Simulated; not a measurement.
A geometry optimisation was started from the structure below. Cl2K2, start arrangement: butterfly, atoms in the order K-Cl-K-Cl.

```xyz
4

K      0.0000     1.5999    -0.6879
Cl     2.3998     0.0000     0.6879
K      0.0000    -1.5999    -0.6879
Cl    -2.3998     0.0000     0.6879
```
Charge 0, spin multiplicity 1.

Level of theory: PBE0-D3(BJ)/def2-TZVP, restricted as run.

After 8 energy evaluations the energy has fallen by 1.16 eV and the network of the start is kept, and the end is planar, 4 bonds (2 Cl with 2 neighbours, 2 K with 2 neighbours). The end point (D2h): minimum.

Final geometry:
```xyz
4

K      0.0000     1.9619     0.0002
Cl     2.1094     0.0000    -0.0002
K      0.0000    -1.9619     0.0002
Cl    -2.1094     0.0000    -0.0002
```

Bonds are judged by distance (1.2 times the sum of covalent radii, 1.32 for bridging hydrogen, 1.5 where pieces are held stiffly; atoms across a flat four-ring of two O, N, S or halogen bridges, and doubly bridged s-block atoms, are not joined).
